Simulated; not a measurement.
Neutral dubnium, 105 electrons, occupied as [Rn] 5f12 6d6 7s1 (not the ground configuration). All-electron calculation, Dirac Kohn-Sham, PBE, spin-unpolarised, spherical densities, finite nucleus; open shells fill j = l - 1/2 first; Fermi nuclear charge, rms radius 5.96 fm (estimated from 0.836 A^(1/3) + 0.57 fm). Program: a radial shooting solver on a logarithmic mesh with Libxc functionals.

X-ray form factor f0, the Fourier transform of the density (f0(0) = 105):

| sin(theta)/lambda (1/angstrom) | f0 (electrons) |
|---|---|
| 0.05 | 103.492 |
| 0.1 | 99.658 |
| 0.15 | 94.756 |
| 0.2 | 89.625 |
| 0.25 | 84.625 |
| 0.3 | 79.878 |
| 0.4 | 71.306 |
| 0.5 | 64.012 |
| 0.6 | 57.893 |
| 0.8 | 48.407 |
| 1 | 41.496 |
| 1.25 | 35.094 |
| 1.5 | 30.088 |
| 2 | 22.305 |

The run behind this took 0.24 s on one thread (processor not recorded).
